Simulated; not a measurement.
Values are calculated unless marked as measured or tabulated.
Coherent X-ray form factor from a spherical all-electron density. Level of theory: scalar-relativistic Kohn-Sham, BLYP, spin-polarised, spherical densities, finite nucleus; Fermi nuclear charge, rms radius of each element as measured or else 0.836 A^(1/3) + 0.57 fm (a radial shooting solver on a logarithmic mesh with Libxc functionals).

sin(theta)/lambda (1/angstrom),f0 (electrons)
0.05,70.764
0.1,70.065
0.15,68.932
0.2,67.411
0.25,65.560
0.3,63.445
0.4,58.705
0.5,53.713
0.6,48.872
0.8,40.462
1,33.906
1.25,27.619
1.5,22.823
2,16.777

The species is in the configuration that NIST lists as its ground one. Which atom or ion scatters so?

Answer. The actinium ion Ac18+, [Xe] 4f14 5d3. Extrapolating in s^2 from the first two rows gives f0(0) = 71.0, near the electron count 71; among species with that count, the fall with angle is slower the higher Z, and the table is that of Z = 89; from so few rows the species is fixed only to a neighbour or two.

Time and hardware: the run behind this took 0.27 s of wall time on one thread (processor not recorded).
